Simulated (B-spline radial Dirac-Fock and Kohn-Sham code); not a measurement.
Kohn-Sham estimates against Dirac-Fock for the levels of Bk⁸⁶⁺

System: the Bk⁸⁶⁺ ion in the configuration [Ne] 3s1.

The density-functional columns are spherical, spin-unpolarised Dirac-Kohn-Sham results without Breit or QED terms: −ε is minus the orbital energy of the initial state and ΔSCF the difference of two total energies. The reference in the last column comes from Dirac-Fock energy differences between relaxed states, corrected for Breit and QED terms. All numbers are from an atomic code on a B-spline grid, in eV; a selection of levels is shown. For the 1s level of heavy atoms much of the gap between ΔSCF and the reference is the Breit and QED part, -867.2 eV here; for other levels the error of the functional can be larger.

```
     level   LDA −ε  LDA ΔSCF  Dirac-Fock
L2 (2p1/2)  33112.5   33398.9     33220.9
L3 (2p3/2)  27967.9   28195.0     28130.7
   M1 (3s)  13855.6   13940.1     13909.3
```

For the outermost level NIST gives 13910 ± 240 eV (theoretical); the differences from it are LDA −ε -54.38, LDA ΔSCF +30.14, Dirac-Fock -0.75 eV.

Values without a named source are computed, but for edge energies of neutral atoms, which are taken from tables.
